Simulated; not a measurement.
All-electron atom: Fm III in [Rn] 5f(up 6, down 6) 7s(up 0, down 0) (spins set by hand, not the high-spin state). All-electron calculation, scalar-relativistic Kohn-Sham, PBEsol, spin-polarised, spherical densities, point nucleus. Program: a radial shooting solver on a logarithmic mesh with Libxc functionals.

Radial electron density D(r) = 4 pi r^2 rho(r):

```
   r/bohr * D(r) (the largest magnitude, 201, reaches the edge; | marks zero)
0.0006852 |     *
0.0008041 |       *
0.0009436 |        *
 0.001099 |          *
 0.001289 |            *
 0.001513 |              *
 0.001761 |                 *
 0.002067 |                    *
 0.002425 |                       *
 0.002823 |                          *
 0.003313 |                              *
 0.003888 |                                 *
 0.004527 |                                    *
 0.005312 |                                      *
 0.006234 |                                       *
 0.007257 |                                        *
 0.008516 |                                       *
 0.009994 |                                      *
  0.01163 |                                    *
  0.01365 |                                   *
  0.01602 |                                  *
  0.01865 |                                    *
  0.02189 |                                        *
  0.02569 |                                              *
   0.0299 |                                                   *
  0.03509 |                                                      *
  0.04118 |                                                      *
  0.04794 |                                                  *
  0.05626 |                                             *
  0.06602 |                                           *
  0.07686 |                                             *
  0.09019 |                                                  *
   0.1058 |                                                     *
   0.1232 |                                                  *
   0.1446 |                                          *
   0.1697 |                                   *
   0.1975 |                                  *
   0.2318 |                                      *
    0.272 |                                       *
   0.3167 |                                *
   0.3717 |                      *
   0.4361 |               *
   0.5077 |             *
   0.5958 |             *
   0.6992 |            *
    0.814 |         *
   0.9553 |       *
    1.121 |     *
    1.305 |   *
    1.531 |  *
    1.797 | *
    2.092 |*
    2.455 *
    2.881 *
    3.354 *
    3.936 *
    4.619 *
    5.377 *
    6.311 *
```

D(r) has 5 maxima, at r = 0.00714, 0.0374, 0.106, 0.255, 0.559 bohr, and minima at 0.0150, 0.0660, 0.184, 0.537 bohr, inside which lie 1.81, 10.71, 30.22, 64.20 electrons.

Timing: the run behind this took 0.53 s of wall time on one thread (processor not recorded).
